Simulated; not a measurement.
The numbers below are computed, except where a source is named.
All-electron atom: the phosphorus ion P3+ in [Ne] 3s2.

Level of theory: Dirac Kohn-Sham, Wu-Cohen GGA, spin-unpolarised, spherical densities, finite nucleus; Fermi nuclear charge, rms radius 3.1889 fm (a radial shooting solver on a logarithmic mesh with Libxc functionals).

Energy parts (hartree):
part                      energy
total                 -339.50190
kinetic                340.82089
electron-nucleus      -793.68857
Hartree                135.14711
exchange-correlation   -21.78133

Orbitals (lengths in bohr, moments of r in powers of bohr; r(90%) holds 90 % of the orbital's charge):
orbital  occ.  eigenvalue (hartree)  r(90%)    <r^2>   <1/r>      <r^4>  small-component weight
1s1/2       2             -78.00042   0.185  0.01446   14.64  0.0005411                2.83e-03
2s1/2       2              -7.79503   0.815   0.3208   2.829     0.1879                4.19e-04
2p1/2       2              -6.01412   0.805   0.2908   2.732     0.1842                3.98e-04
2p3/2       4              -5.98010   0.808   0.2933   2.715     0.1872                3.96e-04
3s1/2       2              -1.67694    2.47    3.176  0.8255      15.64                7.63e-05
3p1/2       0              -1.30256    2.76    3.875  0.7374      24.10                6.44e-05
3p3/2       0              -1.29907    2.76    3.894  0.7351      24.33                6.42e-05

The highest occupied level is 3s1/2 at -45.632 eV. For comparison, the ionisation energy in NIST's Atomic Spectra Database is 51.444 eV (measured). In exact Kohn-Sham theory the highest level is minus the ionisation energy, but local and semilocal functionals leave it too shallow, through self-interaction and a potential that decays too fast; potentials with the right tail come closer. The electron density at the nucleus is 2390 e/bohr^3. Summed over all electrons, <r^2> = 8.778 bohr^2, which gives a Langevin (diamagnetic) susceptibility term of -6.95 x 10^-6 cm^3/mol.

Cost: the run behind this needed 0.11 s of wall time on one thread (processor not recorded).
